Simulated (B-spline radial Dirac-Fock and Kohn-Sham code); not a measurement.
6p3/2 photoionisation of Es⁴⁺ near threshold

System: einsteinium as Es⁴⁺ in the configuration [Rn] 5f9. The computed 6p3/2 threshold is 68.29 eV; without correlation, outer thresholds are uncertain by 1 to 2 eV. With an open shell the threshold is an average over the terms of the final ion.

Level of theory: Dirac-Hartree-Slater photoionisation with all multipoles and Dirac-Fock thresholds; a radial B-spline solver. Interchannel coupling and autoionising resonances are not included, so magnitudes near threshold are approximate.

```
kinetic energy (eV)  σ (Mb)      β
                1.5    1.14   1.64
                2.3    1.10   1.62
                3.7    1.04   1.58
                5.7   0.951   1.52
                9.0   0.833   1.41
               14.0   0.691   1.24
               21.9   0.529   0.96
               34.2   0.372   0.55
               53.5   0.246   0.06
               83.7   0.161  -0.31
              130.9   0.106  -0.38
              204.6  0.0673  -0.22
              319.9  0.0440   0.09
```

The cross section shows no minimum in this range. It is largest at the lowest energy, 1.14 Mb. β ranges from -0.38 (at 104.7 eV) to 1.64.
